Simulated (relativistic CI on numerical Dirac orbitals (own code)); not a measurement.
# Level scheme of Es54+

Calculated at this level of theory: Dirac-Coulomb-Breit CI, KLI orbitals optimised for each configuration, a model potential for QED, unscaled Slater integrals (own radial code, finite nucleus).

Configuration list (outside the closed core [Ar] 3d10): 4s2 4p6 4d9, 4s2 4p6 4d8 4f, 4s2 4p5 4d10, 4s2 4p5 4d9 4f, 4s 4p6 4d10, 4s 4p6 4d9 4f, 4s2 4p6 4d8 5s, 4s2 4p6 4d7 4f 5s, 4s2 4p6 4d8 5p, 4s2 4p6 4d8 5d, 4s2 4p5 4d9 5s. Double excitations out of closed p, d and f shells are left out; levels of such configurations are missing from the list, as are those of other unlisted configurations, and high levels can miss mixing partners.

The lowest level is 4s2 4p6 4d9 2D_5/2, with 100 % of that term; Hund's rules for 4s2 4p6 4d9 give 2D with J = 5/2, in agreement.

```csv
No.,Configuration,Term,J,E (eV),%,Landé g,Lifetime (s)
1,4s2 4p6 4d9,2D,5/2,0.000,100,1.191,
2,4s2 4p6 4d9,2D,3/2,80.577,100,0.790,2.28e-07
3,4d8(1D) 4f,2F°,5/2,312.382,28,1.134,7.07e-10
4,4d8(3F) 4f,4P°,3/2,314.481,34,1.468,1.16e-10
5,4d8(3F) 4f,4F°,7/2,315.560,40,1.147,5.10e-10
6,4d8(3F) 4f,2I°,13/2,318.661,45,1.064,
7,4d8(3F) 4f,4G°,9/2,320.268,33,1.099,2.83e-04
8,4d8(1D) 4f,2F°,5/2,320.685,38,1.094,5.88e-08
9,4d8(3F) 4f,4H°,11/2,322.373,37,1.092,3.57e-03
10,4d8(1D) 4f,2G°,7/2,325.630,34,1.068,4.38e-09
11,4d8(1D) 4f,2D°,3/2,326.600,48,0.909,4.33e-09
12,4d8(1D) 4f,2H°,9/2,329.527,37,1.025,3.65e-04
13,4d8(1D) 4f,2P°,1/2,330.488,50,0.412,2.55e-08
14,4d8(3F) 4f,4I°,15/2,339.383,83,1.169,1.74e-05
15,4d8(3F) 4f,2P°,1/2,339.946,47,1.290,1.33e-09
16,4d8(1S) 4f,2F°,5/2,340.639,51,0.899,2.11e-08
17,4d8(3F) 4f,2G°,9/2,340.688,53,1.155,2.82e-06
18,4d8(3F) 4f,4H°,13/2,342.880,69,1.172,1.55e-05
19,4s2 4p5 4d10,2P°,3/2,343.552,34,1.220,9.78e-11
20,4d8(3F) 4f,2F°,7/2,345.863,49,1.144,1.65e-09
21,4d8(1D) 4f,2H°,11/2,346.458,46,1.155,9.92e-06
22,4d8(1D) 4f,2G°,9/2,352.378,46,1.152,8.01e-06
23,4d8(1D) 4f,2D°,5/2,355.723,46,1.113,5.28e-10
24,4d8(3F) 4f,4G°,11/2,355.852,50,1.158,7.49e-06
25,4d8(3P) 4f,2D°,3/2,358.692,37,1.158,1.76e-11
26,4s2 4p6 4d8 4f,2G°,7/2,365.035,24,1.086,1.32e-12
27,4d8(1G) 4f,2F°,5/2,365.540,26,1.128,1.25e-12
28,4d8(1S) 4f,2F°,7/2,366.483,51,1.146,3.21e-10
29,4s2 4p5 4d10,2P°,3/2,368.657,42,1.351,1.65e-12
30,4d8(3P) 4f,4F°,3/2,389.805,76,0.543,5.48e-10
31,4d8(3F) 4f,4D°,1/2,394.081,44,1.237,3.66e-10
32,4d8(3P) 4f,4F°,5/2,394.748,36,0.862,1.19e-10
33,4d8(3F) 4f,4I°,11/2,397.122,61,0.966,1.80e-07
34,4d8(3F) 4f,4D°,3/2,397.856,34,1.033,8.84e-11
35,4d8(3F) 4f,4H°,9/2,398.178,47,1.000,1.82e-07
36,4d8(3F) 4f,4H°,7/2,398.952,35,0.904,1.02e-10
37,4d8(1G) 4f,2K°,13/2,400.644,77,0.960,7.01e-07
38,4d8(3P) 4f,2G°,9/2,403.213,31,0.982,3.36e-07
39,4d8(1G) 4f,2D°,5/2,404.204,34,1.042,2.04e-09
40,4d8(3P) 4f,4D°,1/2,406.373,59,0.645,9.21e-10
41,4d8(1G) 4f,2F°,7/2,407.025,45,1.060,5.05e-11
42,4d8(3P) 4f,4D°,3/2,411.461,51,0.988,8.36e-11
43,4d8(3P) 4f,4G°,5/2,412.976,33,1.010,5.54e-11
44,4d8(1G) 4f,2I°,11/2,413.733,69,0.971,5.61e-07
45,4d8(3P) 4f,4G°,7/2,414.200,47,0.996,8.87e-11
```

Energies count from the lowest computed level; ° marks odd parity; lifetimes are radiative, by E1, M1, E2, M2, E3 decay to levels of this space only; some are left blank where a channel outside the calculation adds to the decay or the decay crosses a small, uncertain gap. Percentages are summed over parent terms; the parents shown are those of the largest component, closed shells are left out there.

The mean weight of the leading LS term, summed over parents, in these 45 levels is 48 %, and that of the leading jj configuration (from the same eigenvectors) 94 %, so jj coupling describes them better and the LS labels are nominal.

At this charge energies of transitions that change n are usually good to better than 1 %, and those within a shell (Δn = 0) to a few per cent.

LS names give the leading component of a level, which can be under half, so a name can repeat, a term be missing and a line seem to break the LS rules.

Timing: the run behind this took 1.2 s of wall time on one thread of Arm Neoverse N1. The host was shared with other jobs.
